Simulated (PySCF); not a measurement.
C2F6S.
SMILES with atom numbers: `[F:1][C:2]([F:3])([F:4])[S:5][C:6]([F:7])([F:8])[F:9]`

Structure optimised with GFN2-xTB, isolated species.

(1) List the bond lengths, angles and torsions at this level.

Results:

(1) 
```csv
bond,length (Å)
F1–C2 and 5 like bonds,1.323
"C2–S5, S5–C6",1.851
```

Bonds in one row agree within 0.01 Å and their mean is given. A selection of angles:
```csv
angle,degrees
F1–C2–F3,108.6
F1–C2–F4,108.1
F1–C2–S5,111.6
F3–C2–S5,108.4
C2–S5–C6,97.6
```

Torsions: F1–C2–S5–C6 48° (synclinal); C2–S5–C6–F7 -73° (synclinal). The mirror-image conformer, all signs reversed, is as good.

All 6 C–F bonds measure 1.321 to 1.325 Å. S5 (sulfide sulfur) is bent (angle 97.6°). Of the pairs four or more bonds apart, F1···F7 is among the closest relative to their van der Waals radii: 2.77 Å, 94 % of the sum of Bondi's values.

Point group: C2 (every atom within 0.08 Å of its image). Stationary, but not proved a minimum.

These are computed values.

Time and hardware: the PBE0/pcSseg-1 NMR shielding run behind this (9 atoms in its input) took 18 s on one thread (processor not recorded).
